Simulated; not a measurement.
Reactions of CH6GeOSi, SMILES `O=[CH][GeH2][SiH3]`.

Calculated with an electronic-structure code (gas phase, PBE0-D4/def2-TZVP geometries, no zero-point term in ΔE). CBS: MP2 limit from def2 TZ/QZ plus the TZ coupled-cluster correction, frozen cores. This one scheme is used for every species. DFT in def2-TZVPP. Elements past krypton have def2 core potentials. For Cd, Ga, Ge outer-core shells are correlated without core-valence functions, which leaves a few kJ/mol of doubt a bond. Scalar relativity is left out up to krypton. Each species was taken in one conformer, which may not be the lowest.

```json
{"reaction": "`O=[CH][GeH2][SiH3]` + `[OH][Al]([OH])[SH]` → `[OH][Al]([SH])[O][SiH3]` + `O=[CH][GeH3]`", "CCSD(T)/CBS(def2) (kcal/mol)": "-21.4"}
{"reaction": "`O=[CH][GeH2][SiH3]` + `O[SiH2][SiH3]` → `O=CO[SiH2][SiH3]` + `[SiH3][GeH3]`", "CCSD(T)/CBS(def2) (kcal/mol)": "-13.8"}
{"reaction": "`O=[CH][GeH2][SiH3]` + `N=[C](O)[GaH2]` → `O/[C]([GaH2])=N/[SiH3]` + `O=[CH][GeH3]`", "CCSD(T)/CBS(def2) (kcal/mol)": "-10.0"}
{"reaction": "`O=[CH][GeH2][SiH3]` + `N[SiH2][AlH2]` → `N[SiH]([AlH2])[SiH3]` + `O=[CH][GeH3]`", "CCSD(T)/CBS(def2) (kcal/mol)": "5.2"}
{"reaction": "`O=[CH][GeH2][SiH3]` + acetic acid → `CC(=O)O[SiH3]` + `O=[CH][GeH3]`", "CCSD(T)/CBS(def2) (kcal/mol)": "-14.2"}
{"reaction": "`O=[CH][GeH2][SiH3]` + `[NH2][Cd][OH]` → `[NH2][Cd][O][SiH3]` + `O=[CH][GeH3]`", "CCSD(T)/CBS(def2) (kcal/mol)": "?"}
{"reaction": "`O=[CH][GeH2][SiH3]` + silanol → `[SiH3][O][GeH2][SiH3]` + `C=O`", "CCSD(T)/CBS(def2) (kcal/mol)": "?"}
{"reaction": "`O=[CH][GeH2][SiH3]` + ethylene → `C=[CH][GeH2][SiH3]` + `C=O`", "CCSD(T)/CBS(def2) (kcal/mol)": "-2.4"}
{"reaction": "`O=[CH][GeH2][SiH3]` + acetylene → `C#[C][GeH2][SiH3]` + `C=O`", "CCSD(T)/CBS(def2) (kcal/mol)": "-9.5"}
{"reaction": "`O=[CH][GeH2][SiH3]` + `BNC` → `BN(C)[SiH3]` + `O=[CH][GeH3]`", "CCSD(T)/CBS(def2) (kcal/mol)": "?"}
```

Problem. Fill in the missing values. (An estimate is asked.)

Solution. The calculation gave: `O=[CH][GeH2][SiH3]` + `[NH2][Cd][OH]` → `[NH2][Cd][O][SiH3]` + `O=[CH][GeH3]`: -20.8 kcal/mol; `O=[CH][GeH2][SiH3]` + silanol → `[SiH3][O][GeH2][SiH3]` + `C=O`: -13.0 kcal/mol; `O=[CH][GeH2][SiH3]` + `BNC` → `BN(C)[SiH3]` + `O=[CH][GeH3]`: -3.5 kcal/mol.

Largest T1 diagnostic: 0.016, for `O=CO[SiH2][SiH3]`.

Wall times of runs on species here (4 to 12 atoms): PBE0-D4/def2-TZVPP single point (24 runs), 0.35 to 6.5 s each on 2 to 4 threads; PBE0-D4/def2-TZVP relaxation (24 runs), 2.4 to 79 s each on 2 to 4 threads; PBE0-D4/def2-TZVP vibrational analysis (17 runs), 4 s to 3.8 min each on 2 to 4 threads; CCSD(T)/def2-TZVPP single point (24 runs), 1 s to 11 min each on 2 to 4 threads, plus one NVIDIA H100 GPU for 3 of the runs. They ran on various AMD EPYC, Arm Neoverse and Intel Xeon processors (where recorded). Some hosts and some GPUs were shared with other jobs. The program was a development build.
